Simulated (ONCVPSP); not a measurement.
cadmium ONCV: all-electron and pseudo phase curves

| Property | Result |
| --- | --- |
| Element | cadmium (Cd) |
| Generator | ONCVPSP 4.0.1 |
| Type | optimised norm-conserving Vanderbilt (ONCV) |
| Functional | PBE |
| Relativity | scalar-relativistic |
| Frozen core | [Ar] 3d10 4s2 |
| Valence charge | 18 |
| Reference configuration | 4p6 4d10 5s1 5p1 |
| Partial waves | 5s: rc 2.35 bohr, ncon 3, nbas 7, qcut 2.3 1/bohr, 2 projectors, debl 2.6 Ha; 4p+5p: rc 1.85 bohr, ncon 4, nbas 7, qcut 9.2 1/bohr, 2 projectors; 4d: rc 1.90 bohr, ncon 3, nbas 8, qcut 9.1 1/bohr, 2 projectors, debl 2.6 Ha |
| Local potential | polynomial inside 1.15 bohr (lpopt 5, dvloc0 0 Ha) |
| Core correction | Teter function, fcfact 2.5, rcfact 1 |

The phase is arctan(r·R′/R) of the radial function R(r), unwrapped; energies in Ha, scanned from -4 to 5 Ha. A pole is an energy at which the radial function vanishes at the test radius. The pseudo phase is shifted by a multiple of π to meet the all-electron one at the reference energy, and phase errors are pseudo minus all-electron; the curves can meet again beyond the range given. Levels narrower than the energy grid can be missing from the lists of poles. n/a: not evaluated, since a narrow level or a reset projector energy made the automatic matching unsafe.

| channel | radius (bohr) | reference energy (Ha) | poles, all-electron | poles, pseudo | unbroken range about the reference energy with phases within 0.05 rad | phase error 1 Ha above the reference energy (rad) |
| --- | --- | --- | --- | --- | --- | --- |
| s | 2.38 | -0.25 | -3.96, 1.08 | 1.07, 4.49 | n/a | n/a |
| p | 1.88 | -0.08 | -2.39, 4.27 | -2.39, 4.22 | the whole range | -0.000 |
| d | 1.93 | -0.50 | -0.12 | -0.12 | the whole range | +0.001 |

Note: ghosts flagged at negative energy: s at -78.5 eV; no localised positive-energy state flagged. A true bound ghost makes a file unfit for plane-wave use.

Phases in the p channel:

```
E (Ha)  all-electron  pseudo
 -3.98         1.278   1.278
 -3.74         1.252   1.252
 -3.50         1.215   1.215
 -3.26         1.152   1.152
 -3.02         1.009   1.009
 -2.78         0.321   0.321
 -2.54        -1.348  -1.348
 -2.30        -1.639  -1.639
 -2.06        -1.741  -1.741
 -1.82        -1.802  -1.802
 -1.58        -1.853  -1.853
 -1.34        -1.901  -1.901
 -1.10        -1.954  -1.954
 -0.86        -2.016  -2.016
 -0.62        -2.096  -2.096
 -0.38        -2.203  -2.203
 -0.14        -2.356  -2.356
  0.10        -2.583  -2.583
  0.34        -2.914  -2.914
  0.58        -3.327  -3.327
  0.82        -3.709  -3.709
  1.06        -3.987  -3.988
  1.30        -4.173  -4.174
  1.54        -4.299  -4.300
  1.78        -4.388  -4.389
  2.02        -4.454  -4.455
  2.26        -4.505  -4.506
  2.50        -4.545  -4.546
  2.74        -4.579  -4.580
  2.98        -4.607  -4.608
  3.22        -4.631  -4.632
  3.46        -4.652  -4.654
  3.70        -4.672  -4.674
  3.94        -4.690  -4.692
  4.18        -4.707  -4.709
  4.42        -4.723  -4.726
  4.66        -4.738  -4.742
  4.90        -4.754  -4.759
```

Cost: the ONCVPSP run behind this took 3 s of wall time on one thread (processor not recorded).
